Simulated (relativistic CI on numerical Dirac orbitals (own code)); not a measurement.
**Electric-dipole transitions in Cn⁶³⁺**

Method of calculation: Dirac-Coulomb-Breit CI, orbitals from a KLI potential per configuration, a model potential for QED, unscaled Slater integrals (own radial code, finite nucleus).

CI space (outside the closed core [Ar] 3d10): 4s²4p⁶4d¹⁰4f³, 4s²4p⁶4d⁹4f⁴, 4s²4p⁶4d¹⁰4f²5s, 4s²4p⁵4d¹⁰4f⁴, 4s²4p⁶4d¹⁰4f²5p, 4s²4p⁶4d¹⁰4f5s², 4s²4p⁴4d¹⁰4f⁵, 4s4p⁶4d¹⁰4f⁴, 4s²4p⁶4d⁹4f³5s, 4s²4p⁶4d¹⁰4f5s5p, 4s²4p⁶4d¹⁰4f²5d, 4s²4p⁶4d⁹4f²5s², 4s²4p⁶4d⁹4f³5p, 4s²4p⁶4d¹⁰4f5s5d, 4s²4p⁶4d¹⁰4f5p², 4s²4p⁶4d¹⁰4f²5f, 4s²4p⁶4d¹⁰4f²5g, 4p⁶4d¹⁰4f⁵, 4s²4p⁶4d¹⁰4f5p5d, 4s²4p⁵4d¹⁰4f³5s, 4s²4p⁶4d¹⁰4f²6s, 4s²4p⁵4d¹⁰4f²5s², 4s²4p⁶4d¹⁰4f5d², 4s²4p⁶4d¹⁰4f²6p, 4s²4p⁶4d¹⁰4f²6d, 4s²4p⁶4d¹⁰4f²6g, 4s4p⁶4d¹⁰4f²5s², 4s²4p⁶4d¹⁰4f²7s, 4p⁶4d¹⁰4f⁴5s. Levels of other configurations are missing.

| λ vac (Å) | Lower | Upper | A (s⁻¹) | E lower (Ry) | E upper (Ry) |
| --- | --- | --- | --- | --- | --- |
| 24.103 | 4s²4p⁶4d¹⁰4f³ ⁴I°9/2 [1] | 4s²4p⁶4d⁹4f⁴ ⁴H7/2 [253] | 5.14e+11 | 0.0000 | 37.8078 |
| 24.569 | 4s²4p⁶4d¹⁰4f³ ²D°3/2 [2] | 4s²4p⁶4d⁹4f⁴ ⁴F3/2 [255] | 1.97e+12 | 0.7894 | 37.8789 |
| 24.719 | 4s²4p⁶4d¹⁰4f³ ²D°3/2 [2] | 4s²4p⁶4d⁹4f⁴ ²F5/2 [246] | 1.23e+12 | 0.7894 | 37.6538 |
| 24.802 | 4s²4p⁶4d¹⁰4f³ ⁴I°11/2 [4] | 4s²4p⁶4d⁹4f⁴ ²H11/2 [359] | 1.04e+12 | 3.0937 | 39.8351 |
| 24.851 | 4s²4p⁶4d¹⁰4f³ ⁴I°11/2 [4] | 4s²4p⁶4d⁹4f⁴ ⁴K13/2 [356] | 1.25e+12 | 3.0937 | 39.7636 |
| 24.861 | 4s²4p⁶4d¹⁰4f³ ⁴I°11/2 [4] | 4s²4p⁶4d⁹4f⁴ ⁴H11/2 [354] | 3.50e+11 | 3.0937 | 39.7480 |
| 24.894 | 4s²4p⁶4d¹⁰4f³ ⁴I°9/2 [1] | 4s²4p⁶4d⁹4f⁴ ⁴K11/2 [168] | 3.43e+11 | 0.0000 | 36.6059 |
| 24.914 | 4s²4p⁶4d¹⁰4f³ ²F°5/2 [3] | 4s²4p⁶4d⁹4f⁴ ⁴F3/2 [255] | 1.86e+12 | 1.3030 | 37.8789 |
| 24.917 | 4s²4p⁶4d¹⁰4f³ ⁴I°9/2 [1] | 4s²4p⁶4d⁹4f⁴ ⁴K11/2 [166] | 4.87e+12 | 0.0000 | 36.5721 |
| 24.948 | 4s²4p⁶4d¹⁰4f³ ²F°5/2 [3] | 4s²4p⁶4d⁹4f⁴ ²F5/2 [254] | 8.71e+11 | 1.3030 | 37.8292 |
| 24.963 | 4s²4p⁶4d¹⁰4f³ ²G°9/2 [5] | 4s²4p⁶4d⁹4f⁴ ²H9/2 [371] | 1.40e+12 | 3.4791 | 39.9841 |
| 24.963 | 4s²4p⁶4d¹⁰4f³ ²F°5/2 [3] | 4s²4p⁶4d⁹4f⁴ ⁴H7/2 [253] | 3.33e+12 | 1.3030 | 37.8078 |
| 25.001 | 4s²4p⁶4d¹⁰4f³ ²F°5/2 [3] | 4s²4p⁶4d⁹4f⁴ ²G7/2 [251] | 4.96e+11 | 1.3030 | 37.7526 |
| 25.065 | 4s²4p⁶4d¹⁰4f³ ²G°9/2 [5] | 4s²4p⁶4d⁹4f⁴ ²H11/2 [359] | 1.71e+12 | 3.4791 | 39.8351 |
| 25.069 | 4s²4p⁶4d¹⁰4f³ ²F°5/2 [3] | 4s²4p⁶4d⁹4f⁴ ²F5/2 [246] | 1.71e+12 | 1.3030 | 37.6538 |
| 25.082 | 4s²4p⁶4d¹⁰4f³ ⁴F°5/2 [7] | 4s²4p⁶4d⁹4f⁴ ⁴G7/2 [379] | 7.63e+11 | 3.8009 | 40.1331 |
| 25.100 | 4s²4p⁶4d¹⁰4f³ ²G°7/2 [8] | 4s²4p⁶4d⁹4f⁴ ⁴G7/2 [379] | 1.53e+12 | 3.8277 | 40.1331 |
| 25.105 | 4s²4p⁶4d¹⁰4f³ ⁴I°9/2 [1] | 4s²4p⁶4d⁹4f⁴ ²H11/2 [154] | 3.03e+11 | 0.0000 | 36.2978 |
| 25.135 | 4s²4p⁶4d¹⁰4f³ ⁴I°11/2 [4] | 4s²4p⁶4d⁹4f⁴ ²I11/2 [332] | 3.42e+11 | 3.0937 | 39.3483 |
| 25.204 | 4s²4p⁶4d¹⁰4f³ ²G°7/2 [8] | 4s²4p⁶4d⁹4f⁴ ²H9/2 [371] | 1.67e+12 | 3.8277 | 39.9841 |
| 25.212 | 4s²4p⁶4d¹⁰4f³ ²K°13/2 [6] | 4s²4p⁶4d⁹4f⁴ ²L15/2 [366] | 1.42e+12 | 3.7721 | 39.9158 |
| 25.218 | 4s²4p⁶4d¹⁰4f³ ⁴G°7/2 [11] | 4s²4p⁶4d⁹4f⁴ ²G9/2 [396] | 6.58e+11 | 4.2132 | 40.3482 |
| 25.269 | 4s²4p⁶4d¹⁰4f³ ²K°13/2 [6] | 4s²4p⁶4d⁹4f⁴ ²H11/2 [359] | 4.68e+11 | 3.7721 | 39.8351 |
| 25.319 | 4s²4p⁶4d¹⁰4f³ ²K°13/2 [6] | 4s²4p⁶4d⁹4f⁴ ⁴K13/2 [356] | 1.58e+12 | 3.7721 | 39.7636 |
| 25.369 | 4s²4p⁶4d¹⁰4f³ ⁴I°9/2 [1] | 4s²4p⁶4d⁹4f⁴ ⁴I9/2 [138] | 2.83e+12 | 0.0000 | 35.9201 |
| 25.422 | 4s²4p⁶4d¹⁰4f³ ²D°3/2 [2] | 4s²4p⁶4d⁹4f⁴ ²F5/2 [173] | 1.05e+12 | 0.7894 | 36.6353 |
| 25.426 | 4s²4p⁶4d¹⁰4f³ ²D°3/2 [2] | 4s²4p⁶4d⁹4f⁴ ⁴D1/2 [172] | 1.86e+12 | 0.7894 | 36.6292 |
| 25.432 | 4s²4p⁶4d¹⁰4f³ ²D°3/2 [2] | 4s²4p⁶4d⁹4f⁴ ⁴P5/2 [171] | 7.36e+11 | 0.7894 | 36.6210 |
| 25.452 | 4s²4p⁶4d¹⁰4f³ ⁴I°11/2 [4] | 4s²4p⁶4d⁹4f⁴ ²H9/2 [309] | 3.65e+11 | 3.0937 | 38.8964 |
| 25.455 | 4s²4p⁶4d¹⁰4f³ ²L°15/2 [10] | 4s²4p⁶4d⁹4f⁴ ²L15/2 [366] | 2.07e+12 | 4.1159 | 39.9158 |
| 25.522 | 4s²4p⁶4d¹⁰4f³ ²K°13/2 [6] | 4s²4p⁶4d⁹4f⁴ ²I11/2 [342] | 7.38e+11 | 3.7721 | 39.4767 |
| 25.530 | 4s²4p⁶4d¹⁰4f³ ²G°9/2 [5] | 4s²4p⁶4d⁹4f⁴ ⁴H7/2 [323] | 1.70e+12 | 3.4791 | 39.1733 |
| 25.541 | 4s²4p⁶4d¹⁰4f³ ²K°13/2 [6] | 4s²4p⁶4d⁹4f⁴ ²I13/2 [339] | 4.35e+11 | 3.7721 | 39.4512 |
| 25.608 | 4s²4p⁶4d¹⁰4f³ ⁴I°11/2 [4] | 4s²4p⁶4d⁹4f⁴ ⁴G9/2 [299] | 7.45e+11 | 3.0937 | 38.6786 |
| 25.608 | 4s²4p⁶4d¹⁰4f³ ⁴I°9/2 [1] | 4s²4p⁶4d⁹4f⁴ ⁴H7/2 [129] | 1.81e+12 | 0.0000 | 35.5848 |
| 25.615 | 4s²4p⁶4d¹⁰4f³ ²K°13/2 [6] | 4s²4p⁶4d⁹4f⁴ ²I11/2 [332] | 4.81e+11 | 3.7721 | 39.3483 |
| 25.644 | 4s²4p⁶4d¹⁰4f³ ²L°15/2 [10] | 4s²4p⁶4d⁹4f⁴ ²M17/2 [350] | 2.27e+12 | 4.1159 | 39.6509 |
| 25.671 | 4s²4p⁶4d¹⁰4f³ ²G°7/2 [8] | 4s²4p⁶4d⁹4f⁴ ⁴F5/2 [330] | 8.46e+11 | 3.8277 | 39.3256 |
| 25.748 | 4s²4p⁶4d¹⁰4f³ ²D°3/2 [2] | 4s²4p⁶4d⁹4f⁴ ⁴F3/2 [147] | 7.88e+11 | 0.7894 | 36.1816 |
| 25.762 | 4s²4p⁶4d¹⁰4f³ ²K°13/2 [6] | 4s²4p⁶4d⁹4f⁴ ²K15/2 [322] | 3.12e+11 | 3.7721 | 39.1449 |
| 25.790 | 4s²4p⁶4d¹⁰4f³ ⁴I°11/2 [4] | 4s²4p⁶4d⁹4f⁴ ²I13/2 [288] | 2.74e+11 | 3.0937 | 38.4285 |
| 25.850 | 4s²4p⁶4d¹⁰4f³ ²K°13/2 [6] | 4s²4p⁶4d⁹4f⁴ ²K15/2 [317] | 7.15e+11 | 3.7721 | 39.0246 |
| 25.882 | 4s²4p⁶4d¹⁰4f³ ⁴I°11/2 [4] | 4s²4p⁶4d⁹4f⁴ ²I13/2 [281] | 1.07e+12 | 3.0937 | 38.3022 |
| 25.926 | 4s²4p⁶4d¹⁰4f³ ⁴I°11/2 [4] | 4s²4p⁶4d⁹4f⁴ ²H11/2 [278] | 4.04e+11 | 3.0937 | 38.2425 |
| 26.213 | 4s²4p⁶4d¹⁰4f³ ²G°9/2 [5] | 4s²4p⁶4d⁹4f⁴ ²H11/2 [278] | 3.14e+11 | 3.4791 | 38.2425 |

Terms are leading LS components. Brackets give the number of a level in order of energy, since labels repeat. The list gives strong lines, with weight on those to low levels, without lines whose two gauges differ by over a factor of 2.5, among the lowest 400 of 9933 levels, so that lines to higher ones, which can be the strongest, are missing. Levels whose partners in the same complex of configurations lie outside the list can be far off, and so can their lines. Rates are taken at the computed energies, electric ones in the length gauge.

At this charge energies of transitions that change n are usually good to better than 1 %, and those within a shell (Δn = 0) to a few per cent.

LS names give the leading component of a level, which can be under half, so a name can repeat, a term be missing and a line seem to break the LS rules.

Time and hardware: the run behind this took 22 s on one thread (processor not recorded).
